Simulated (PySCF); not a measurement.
Isomers of C3H10O3Si2, one GFN2-xTB conformer each. Single-point energies are computed at PBE0/pcSseg-1 (PySCF, gas phase, no added dispersion term), electronic only.

```
                  SMILES  GFN2-xTB relative energy (kJ/mol)
     [SiH3]O[SiH]1OCCCO1                                0.0
   CO[SiH2]OCC(=O)[SiH3]                              378.5
C[SiH2]O[Si@@H](C)C(=O)O                              321.4
```

Conformers: `[SiH3:1][O:2][SiH:3]1[O:4][CH2:5][CH2:6][CH2:7][O:8]1` with Si1–O2–Si3–O4 70°, O2–Si3–O4–C5 -142°, Si3–O4–C5–C6 -16°, O4–C5–C6–C7 58°, C5–C6–C7–O8 -59°; `[CH3:1][O:2][SiH2:3][O:4][CH2:5][C:6](=[O:7])[SiH3:8]` with C1–O2–Si3–O4 -176°, O2–Si3–O4–C5 -55°, Si3–O4–C5–C6 176°, O4–C5–C6–O7 180°; `[CH3:1][SiH2:2][O:3][Si@@H:4]([CH3:5])[C:6](=[O:7])[OH:8]` with C1–Si2–O3–Si4 -47°, Si2–O3–Si4–C5 -131°, O3–Si4–C6–O7 7°, Si4–C6–O8–H -179°.

Task: What does PBE0/pcSseg-1 give for the same structures?

Result: 
```json
{"SMILES": "[SiH3]O[SiH]1OCCCO1", "PBE0/pcSseg-1 E (Eh)": "-924.45593", "PBE0/pcSseg-1 (kJ/mol)": "0.0", "GFN2-xTB (kJ/mol)": "0.0", "point group": "–"}
{"SMILES": "C[SiH2]O[Si@@H](C)C(=O)O", "PBE0/pcSseg-1 E (Eh)": "-924.43119", "PBE0/pcSseg-1 (kJ/mol)": "65.0", "GFN2-xTB (kJ/mol)": "321.4", "point group": "C1"}
{"SMILES": "CO[SiH2]OCC(=O)[SiH3]", "PBE0/pcSseg-1 E (Eh)": "-924.33305", "PBE0/pcSseg-1 (kJ/mol)": "322.6", "GFN2-xTB (kJ/mol)": "378.5", "point group": "C1"}
```

Both levels put the same isomer lowest; measured from each level's own lowest isomer, the values differ by up to 256.4 kJ/mol (C[SiH2]O[Si@@H](C)C(=O)O: 321.4 against 65.0). As drawn, the highest has a C=O bond and an Si–C bond, which the lowest lacks.

Task: Which frontier levels, dipoles and rotational constants go with these structures?

Result: 
```
                  SMILES  HOMO (eV, PBE0/pcSseg-1)  LUMO (eV)  dipole (D)       A, B, C (MHz)
     [SiH3]O[SiH]1OCCCO1                     -8.13       0.56        2.64  3202, 859.2, 779.2
C[SiH2]O[Si@@H](C)C(=O)O                     -7.71      -0.50        1.23  1950, 967.1, 707.8
   CO[SiH2]OCC(=O)[SiH3]                     -6.83      -1.18        4.51  3017, 631.0, 567.9
```

Task: As an exercise, what shares would exp(−E/RT) give at 2000 K from these electronic energies alone (no entropy, no degeneracies)?

Result: RT = 16.629 kJ/mol: [SiH3]O[SiH]1OCCCO1 98.0 %, C[SiH2]O[Si@@H](C)C(=O)O 2.0 %, CO[SiH2]OCC(=O)[SiH3] under 0.1 %.

Run times: 3 timed runs behind this (PBE0/pcSseg-1 NMR shielding; inputs of 18 atoms) took 38 s to 1.8 min of wall time each, on one thread of various Arm Neoverse and Intel Xeon processors. The hosts were shared with other jobs, which can slow a run.
